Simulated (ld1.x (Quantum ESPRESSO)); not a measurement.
Scattering properties, ultrasoft potential for Po

ld1.x (Quantum ESPRESSO) 7.5 input, shortened:

```
&input
   title='Po', zed=84., rel=2, dft='PBE', iswitch=3,
   config='[Xe] 4f14 5d10 6s2 6p4', rel_dist='average'
 /
 &inputp
   pseudotype=3, tm=.true., lloc=-2, rcloc=1.80,
   nlcc=.false.,
   which_augfun='PSQ', rmatch_augfun_nc=.true.
 /
6
6S  1  0   2.00   0.00  1.50  1.90  0.0
6S  1  0   0.00   0.25  1.50  1.90  0.0
6P  2  1   4.00   0.00  1.90  2.55  0.0
6P  2  1   0.00   0.75  1.90  2.55  0.0
5D  3  2  10.00   0.00  1.45  1.60  0.0
5D  3  2   0.00  -1.20  1.45  1.60  0.0
 &test
   configts(1)='5d10 6s2 6p4'
 /
```

Open shells are filled in proportion to 2j + 1 (rel_dist='average').

The phase is arctan(r·u′/u) with u = r·R(r), unwrapped; energies in Ry, scanned from -4 to 5 Ry. A pole is an energy at which the radial function vanishes at the test radius. The pseudo phase is shifted by a multiple of π to meet the all-electron one at the reference energy, and phase errors are pseudo minus all-electron; the curves can meet again beyond the range given. Levels narrower than the energy grid can be missing from the lists of poles.

```
channel  radius (bohr)  reference energy (Ry)  poles, all-electron  poles, pseudo  unbroken range about the reference energy with phases within 0.05 rad  phase error 1 Ry above the reference energy (rad)
      s           2.75                  -1.24                -0.49          -0.49                                                        the whole range                                             -0.000
   p1/2           2.75                  -0.54                 0.68           0.68                                                              below 3.3                                             -0.000
   p3/2           2.75                  -0.37                 1.32           1.32                                                              below 3.7                                             -0.000
   d3/2           2.75                  -2.58          -2.53, 3.58    -2.53, 3.58                                                        the whole range                                             +0.000
   d5/2           2.75                  -2.33          -2.27, 3.76    -2.27, 3.76                                                        the whole range                                             +0.000
```

Phases in the p3/2 channel:

| E (Ry) | all-electron | pseudo |
| --- | --- | --- |
| -4.00 | 1.365 | 1.365 |
| -3.52 | 1.347 | 1.347 |
| -3.04 | 1.323 | 1.323 |
| -2.56 | 1.289 | 1.289 |
| -2.08 | 1.237 | 1.237 |
| -1.60 | 1.147 | 1.147 |
| -1.12 | 0.948 | 0.948 |
| -0.64 | 0.297 | 0.297 |
| -0.16 | -0.909 | -0.909 |
| 0.32 | -1.331 | -1.331 |
| 0.80 | -1.483 | -1.483 |
| 1.28 | -1.566 | -1.566 |
| 1.76 | -1.623 | -1.624 |
| 2.24 | -1.673 | -1.674 |
| 2.72 | -1.725 | -1.728 |
| 3.20 | -1.789 | -1.800 |
| 3.68 | -1.885 | -1.926 |
| 4.16 | -2.070 | -2.281 |
| 4.64 | -2.565 | -3.718 |

The calculation behind this took 3.5 s of wall time on one thread (processor not recorded).
